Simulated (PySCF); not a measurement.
Ranking problems on computed properties.

All species are isolated and taken at one optimised geometry, non-relativistic unless stated; the electronic structure was computed with PySCF and density fitting.

The conformers computed, where there is a choice (atom-mapped SMILES and torsion angles):
- `[CH2:1]=[C:2]([C:3]#[C:4][CH3:5])/[N:6]=[CH:7]\[CH:8][CH2+:9]`: C1–C2–N6–C7 -101°, N6–C7–C8–C9 180°
- `[CH2:1]=[CH:2][Si:3]1([NH:4])[NH:5][SiH2:6][NH:7]1`: C1–C2–Si3–N4 -127°, H–N4–Si3–C2 1°
- `[H]/[N:8]=[CH:7]/[C:5]([C:4]#[C:3][C:2]#[CH:1])[CH3:6]`: C4–C5–C7–N8 180°
- `[CH2:1]=[CH:2][Si:3]1([NH2:4])[NH:5][SiH:6][NH:7]1`: C1–C2–Si3–N4 -21°, H–N4–Si3–C2 -179°, H–N4–Si3–C2 -43°
- `[CH3:1][C@H:2]([C:3]=[O:4])[O:5][C:6]([F:7])([F:8])[F:9]`: C1–C2–C3–O4 60°, C1–C2–O5–C6 -165°, C2–O5–C6–F7 -61°
- `[CH3:1][O:2][C:3]1[CH2:4][O:5][S:6](=[O:7])(=[O:8])[O:9]1`: C1–O2–C3–C4 -145°
- `[CH3:1][CH2:2][O:3][CH2:4][NH:5]`: C1–C2–O3–C4 -76°, C2–O3–C4–N5 -176°, H–N5–C4–O3 -3°
- `[CH3:1][C:2](=[O:3])[CH:4][O:5][C:6]([F:7])([F:8])[F:9]`: C1–C2–C4–O5 180°, C2–C4–O5–C6 0°, C4–O5–C6–F7 63°
- `[CH2:1][CH2:2][C:3](=[CH2:4])[C:5]#[C:6][C:7]#[N:8]`: C1–C2–C3–C4 98°
- `[N:1]#[C:2][CH2:3][C:4]1[CH:5]=[CH:6][CH:7]=[CH:8]1`: C2–C3–C4–C5 -89°

Problem. Rank by isotropic g value, highest first (unrestricted B3LYP/pcH-1, mean-field spin–orbit at GFN2-xTB geometries).
A. `C=C[Si]1([NH])N[SiH2]N1` [radical]
B. `C=[C]C1=CC=CC=N1` [radical]
C. `[CH](/C=N\C(C#CC)=C)[CH2+]` [radical]
D. `CCOC[NH]` [radical]
E. `C=C[Si]1(N)N[SiH]N1` [radical]
F. `[H]/N=C/[C](C)C#CC#C` [radical]
G. `C(F)(F)(F)O[C@H](C)[C]=O` [radical]
H. `CO[C]1COS(=O)(=O)O1` [radical]

Solution. A (2.00549), D (2.00416), F (2.00318), H (2.00304), C (2.00278), B (2.00267), E (2.00207), G (2.00039).

Problem. Rank by smallest rotational constant, highest first (GFN2-xTB).
A. `C[C@H]([C]=O)OC(F)(F)F` [radical]
B. `[CH2]CC(=C)C#CC#N` [radical]
C. `CC(=O)[CH]OC(F)(F)F` [radical]
D. `C=C(C#CC)/N=C\[CH][CH2+]` [radical]
E. `N#CC[C]1C=CC=C1` [radical]
F. `C=C[Si]1([NH])N[SiH2]N1` [radical]
G. `CCOC[NH]` [radical]
H. `CO[C]1COS(=O)(=O)O1` [radical]

Solution. G (2.466 GHz), E (1.265 GHz), F (1.204 GHz), H (1.098 GHz), C (0.992 GHz), A (0.937 GHz), B (0.842 GHz), D (0.644 GHz).

Cost: 11 timed runs behind this (inputs of 13 to 18 atoms) needed 40 s to 2.4 min of wall time each (median 63 s), on one thread of various Arm Neoverse processors. The hosts were shared with other jobs.
